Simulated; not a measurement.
```yaml
crystal:
  periodic: [false, false, false]
  atoms:
    - {symbol: W, position_ang: [-1.765330, 0.090266, -1.265296]}
    - {symbol: N, position_ang: [-1.759422, 0.054699, 0.496167]}
    - {symbol: C, position_ang: [-1.347810, 0.006075, 1.881600]}
    - {symbol: C, position_ang: [-0.112305, 0.902344, 2.095868]}
    - {symbol: C, position_ang: [-1.024080, -1.455834, 2.251460]}
    - {symbol: C, position_ang: [-2.525365, 0.524629, 2.734654]}
    - {symbol: H, position_ang: [-0.324782, 1.942545, 1.778257]}
    - {symbol: H, position_ang: [0.179269, 0.914945, 3.165704]}
    - {symbol: H, position_ang: [0.749707, 0.529315, 1.508897]}
    - {symbol: H, position_ang: [-0.734180, -1.533120, 3.319022]}
    - {symbol: H, position_ang: [-1.905969, -2.104180, 2.080227]}
    - {symbol: H, position_ang: [-0.188502, -1.839877, 1.633065]}
    - {symbol: H, position_ang: [-2.772888, 1.569796, 2.462293]}
    - {symbol: H, position_ang: [-3.426203, -0.098431, 2.568616]}
    - {symbol: H, position_ang: [-2.267868, 0.493075, 3.812854]}
    - {symbol: N, position_ang: [-0.109588, 0.056027, -1.871201]}
    - {symbol: C, position_ang: [1.336601, -0.001009, -1.899456]}
    - {symbol: C, position_ang: [1.827412, -1.133838, -0.976129]}
    - {symbol: C, position_ang: [1.901775, 1.358576, -1.440758]}
    - {symbol: C, position_ang: [1.761114, -0.286797, -3.355868]}
    - {symbol: H, position_ang: [1.390325, -2.104391, -1.285011]}
    - {symbol: H, position_ang: [2.932528, -1.219309, -1.015200]}
    - {symbol: H, position_ang: [1.532114, -0.940660, 0.074155]}
    - {symbol: H, position_ang: [3.010149, 1.354792, -1.482609]}
    - {symbol: H, position_ang: [1.529986, 2.173494, -2.092809]}
    - {symbol: H, position_ang: [1.591259, 1.580573, -0.400937]}
    - {symbol: H, position_ang: [1.343425, -1.254112, -3.699673]}
    - {symbol: H, position_ang: [1.389337, 0.509591, -4.030274]}
    - {symbol: H, position_ang: [2.866524, -0.331093, -3.437734]}
    - {symbol: F, position_ang: [-2.495155, 1.769567, -1.773054]}
    - {symbol: F, position_ang: [-2.582079, -1.527647, -1.836848]}
basis:
  gaussian: {orbitals: def2-TZVP}
total_charge: 1
magnetization: {spin_polarized: true, initial_magnetization: 1}
hamiltonian: {xc: pbe0, dispersion: d4}
scf: {omitted_lower_state_checks: [starts]}
output: {orbitals: {seedname: orbitals}}
```

```sh
$ dft run in.yaml --threads 4 --pin off --events-out ev --progress --plain --max-ram 6963MiB
```

(1) Does this run fit into the memory that it is given?

## Answers

(1) No. It has 520 basis functions, and the program plans for 9 GiB where 7 GiB are given.

The PBE0-D4/def2-TZVP single point behind this (31 atoms in its input) lasted 15 s of wall time on 4 threads of Arm Neoverse V1. The host was shared, and the program was a development build.
